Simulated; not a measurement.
Reactions of AlClH4OSi (`[OH][Al]([SiH3])[Cl]`).

Computed with an electronic-structure code on PBE0-D4/def2-TZVP structures; ΔE is electronic, products minus reactants. CCSD(T)/CBS is the MP2 limit (def2-TZVPP, def2-QZVPP) plus CCSD(T) − MP2 in def2-TZVPP, frozen cores. This one scheme is used for every species. Elements past krypton have def2 core potentials. For Ga, Ge, Sn, Te outer-core shells are correlated without core-valence functions, which leaves a few kJ/mol of doubt a bond. Scalar relativity is left out up to krypton. Each species was taken in one conformer, which may not be the lowest.

```json
{"reaction": "`[OH][Al]([SiH3])[Cl]` + `FC#CS` → `[SiH3]C#CS` + `[OH][Al]([F])[Cl]`", "MP2/CBS(def2) (kcal/mol)": "-91.0"}
{"reaction": "`[OH][Al]([SiH3])[Cl]` + `[OH][Ga]([OH])[Cl]` → `[OH][Ga]([Cl])[O][SiH3]` + `[OH][AlH][Cl]`", "MP2/CBS(def2) (kcal/mol)": "-23.2"}
{"reaction": "`[OH][Al]([SiH3])[Cl]` + `OC(F)[TeH]` → `[OH][Al]([OH])[Cl]` + `FC([SiH3])[TeH]`", "MP2/CBS(def2) (kcal/mol)": "-42.1"}
{"reaction": "`[OH][Al]([SiH3])[Cl]` + H₂S → `[OH][Al]([SH])[Cl]` + SiH₄", "MP2/CBS(def2) (kcal/mol)": "-26.6"}
{"reaction": "`[OH][Al]([SiH3])[Cl]` + `C[CH]1[CH2][GeH2]1` → `[CH3][Al]([OH])[SiH3]` + `Cl[CH]1[CH2][GeH2]1`", "MP2/CBS(def2) (kcal/mol)": "48.8"}
{"reaction": "`[OH][Al]([SiH3])[Cl]` + `N[SiH2]C(O)(F)F` → `N[SiH2][Al]([OH])[Cl]` + `OC(F)(F)[SiH3]`", "MP2/CBS(def2) (kcal/mol)": "6.2"}
{"reaction": "`[OH][Al]([SiH3])[Cl]` + `CC` → `C[CH2][Al]([SiH3])[Cl]` + H₂O", "MP2/CBS(def2) (kcal/mol)": "36.7"}
{"reaction": "`[OH][Al]([SiH3])[Cl]` + `[OH][Al-]1([F])[O]C(C(F)(F)F)=CC(C(F)(F)F)=[O+]1` → `[OH][Al-]1([Cl])[O]C(C(F)(F)F)=CC(C(F)(F)F)=[O+]1` + `[OH][Al]([F])[SiH3]`", "MP2/CBS(def2) (kcal/mol)": "1.8"}
{"reaction": "`[OH][Al]([SiH3])[Cl]` + `FBOCS` → `FBOC[SiH3]` + `[OH][Al]([SH])[Cl]`", "MP2/CBS(def2) (kcal/mol)": "-32.8"}
{"reaction": "`[OH][Al]([SiH3])[Cl]` + `C[C](=O)[SnH3]` → `[OH][Al]([SiH3])[SnH3]` + `CC(=O)Cl`", "MP2/CBS(def2) (kcal/mol)": "26.6"}
```

Question: Give the CCSD(T)/CBS values in the same order. (An estimate is asked.)

Answer: the program gave: -85.9, -21.1, -38.3, -24.1, 47.7, 6.2, 36.3, 2.1, -30.7, 26.3 kcal/mol.

Largest T1 diagnostic: 0.015, for `C[C](=O)[SnH3]`.

Wall times of runs on species here (3 to 18 atoms): PBE0-D4/def2-TZVPP single point (30 runs), 0.2 to 6.5 s each on 2 to 11 threads, plus one NVIDIA H100 GPU for 2 of the runs; MP2/def2-QZVPP single point (23 runs), 5.5 to 34 s each on 2 to 11 threads, plus one NVIDIA H100 GPU for 3 of the runs; PBE0-D4/def2-TZVP relaxation (30 runs), 0.6 s to 1.8 min each on 2 to 11 threads, plus one NVIDIA H100 GPU for 3 of the runs; CCSD(T)/def2-TZVPP single point (30 runs), 0.3 s to 5.4 min each on 2 to 11 threads, plus one NVIDIA H100 GPU for 5 of the runs. They ran on various AMD EPYC, Arm Neoverse and Intel Xeon processors (where recorded). Some hosts and some GPUs were shared with other jobs. The program was a development build.
